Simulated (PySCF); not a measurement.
# Unknown compound

An unknown has the formula C7H8ClFSi. Its calculated NMR data are:

1H NMR (400 MHz, computed): δ 6.54 (m, 1H), 6.11 (m, 1H), 5.99 (m, 1H), 5.98 (m, 1H), 5.39 (m, 1H), 2.07 (d, 3H).

13C{1H} NMR (computed): δ 159.7 (CH), 132.6 (C), 132.0 (CH2), 130.1 (CH), 107.4 (C), 102.6 (C), 27.3 (CH3).

Relativity neglected, gas phase, equivalent nuclei averaged, single conformer. Geometry from GFN2-xTB; PBE0/pcSseg-1 with gauge-including orbitals; PySCF 2.14.0 with density-fitted response routines.

Shifts are taken against calculated references (same method and geometry level): 1H (31.72 ppm) and 13C (186.93 ppm) vs TMS.

Choose the structure that fits.
A. C#C[Si@]1(F)CCC=C(Cl)C1
B. C=C(Cl)C#C[Si@@H](F)/C=C/C
C. C#C[C@@]1(Cl)C([SiH2]F)=C[C@H]1C
D. FCc1cccc([SiH3])c1Cl
E. C/C=C\C1=C(F)[SiH2]C=C1Cl

Answers

B. 

The formula gives 4 degrees of unsaturation (no ring in the answer). 7 carbon signals for 7 carbons: no two carbons are equivalent. Carbon types of the structure: 3 × C, 2 × CH, 1 × CH2, 1 × CH3, leaving 1 H on heteroatoms. δC 159.7, 130.1: alkene CH; as expected for a trigonal carbon in a double bond. δC 132.6: fully substituted alkene carbon; an sp2 carbon of a C=C bond. δC 132.0: terminal =CH2 carbon; an sp2 carbon of a C=C bond. δC 107.4, 102.6: alkyne carbon. δH 6.11, 5.99: hydrogen on a terminal =CH2 carbon; attached to an sp2 carbon and in the plane of the double bond.

The others: FCc1cccc([SiH3])c1Cl would give 5 signals for carbon-bound and other non-exchanging H, not 6; C/C=C\C1=C(F)[SiH2]C=C1Cl would give 5 signals for carbon-bound and other non-exchanging H, not 6; C#C[C@@]1(Cl)C([SiH2]F)=C[C@H]1C has carbons computed at 168.7, 156.9, 87.0, 85.3, 65.1, 59.7, 18.3, with a different DEPT pattern; C#C[Si@]1(F)CCC=C(Cl)C1 would give 8 signals for carbon-bound and other non-exchanging H, not 6.

Carbons that carry Cl, above all several Cl atoms, come out too deshielded, partly because spin–orbit coupling is missing. Splittings by 19F in the carbon and heteronuclear signals aren't shown, as no couplings were computed. Shifts are as computed. Against solution values, carbons near 30 ppm lie about +3 ppm off and those near 130 ppm about +5 ppm; carbons on Cl a further +6 ppm. Of 1309 compounds with measured shifts, 239 miss one by over three times the rms of a fit or turn the order of signals round; such compounds aren't used in these exercises. Multiplicities follow the n + 1 count of equivalent neighbours, as no J values were calculated; m marks all less simple cases, F and P coupling included.

Cost: 5 timed runs behind this (PBE0/pcSseg-1 NMR shielding; inputs of 18 atoms) needed 85 s to 1.9 min of wall time each (median 95 s), on one thread of Arm Neoverse N1. The hosts were shared, so the times are rough.
